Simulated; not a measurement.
All-electron atom: the europium ion Eu2+ in [Xe] 4f5 5d2 (not the ground configuration).

Calculated with a radial shooting solver on a logarithmic mesh with Libxc functionals: Dirac Kohn-Sham, LDA (Slater exchange, Perdew-Wang correlation), spin-unpolarised, spherical densities, point nucleus; open shells fill j = l - 1/2 first.

Energy parts (eV):
total: -295071.85
kinetic: 320824.45
electron-nucleus: -722719.43
Hartree: 113208.41
exchange-correlation: -6385.28

Orbitals (lengths in bohr, moments of r in powers of bohr; <r^-3> diverges for s and p1/2; r(max) is where P^2 peaks):
| orbital | occ. | eigenvalue (eV) | <r^4> | r(max) | <r> | <r^-3> |
|---|---|---|---|---|---|---|
| 1s1/2 | 2 | -48302.62 | 1.228e-06 | 0.01421 | 0.02233 | - |
| 2s1/2 | 2 | -7952.722 | 0.0001959 | 0.08078 | 0.09466 | - |
| 2p1/2 | 2 | -7548.623 | 0.0001214 | 0.06108 | 0.07910 | - |
| 2p3/2 | 4 | -6901.454 | 0.0001580 | 0.06682 | 0.08583 | 9377 |
| 3s1/2 | 2 | -1773.283 | 0.007682 | 0.2293 | 0.2495 | - |
| 3p1/2 | 2 | -1598.459 | 0.007003 | 0.2164 | 0.2390 | - |
| 3p3/2 | 4 | -1466.654 | 0.008529 | 0.2286 | 0.2520 | 1971 |
| 3d3/2 | 4 | -1163.054 | 0.006222 | 0.1817 | 0.2237 | 330.1 |
| 3d5/2 | 6 | -1134.364 | 0.006614 | 0.1852 | 0.2278 | 294.6 |
| 4s1/2 | 2 | -374.5586 | 0.1884 | 0.5272 | 0.5646 | - |
| 4p1/2 | 2 | -306.9391 | 0.2145 | 0.5319 | 0.5770 | - |
| 4p3/2 | 4 | -277.3859 | 0.2607 | 0.5579 | 0.6060 | 442.8 |
| 4d3/2 | 4 | -165.7142 | 0.3704 | 0.5664 | 0.6422 | 63.09 |
| 4d5/2 | 6 | -160.3591 | 0.3941 | 0.5749 | 0.6524 | 55.58 |
| 5s1/2 | 2 | -65.5860 | 5.891 | 1.207 | 1.335 | - |
| 5p1/2 | 2 | -46.3400 | 9.453 | 1.307 | 1.483 | - |
| 5p3/2 | 4 | -41.9117 | 11.89 | 1.380 | 1.570 | 65.58 |
| 4f5/2 | 5 | -29.1358 | 1.932 | 0.5742 | 0.8332 | 8.115 |
| 4f7/2 | 0 | -28.4071 | 2.033 | 0.5788 | 0.8423 | 7.855 |
| 5d3/2 | 2 | -17.0682 | 57.52 | 1.815 | 2.238 | 4.854 |
| 5d5/2 | 0 | -16.6653 | 61.90 | 1.851 | 2.281 | 4.216 |
| 6s1/2 | 0 | -15.6998 | 214.7 | 2.999 | 3.309 | - |
| 6p1/2 | 0 | -11.5707 | 414.3 | 3.506 | 3.886 | - |
| 6p3/2 | 0 | -10.9508 | 493.0 | 3.683 | 4.064 | 9.398 |

The highest occupied level is 5d3/2 at -17.068 eV. The configuration is held as typed, so some empty levels lie below it. Summed over all electrons, <r^2> = 45.46 bohr^2, which gives a Langevin (diamagnetic) susceptibility term of -36 x 10^-6 cm^3/mol.

Cost: the calculation behind this took 0.19 s (wall time) on one thread (processor not recorded).
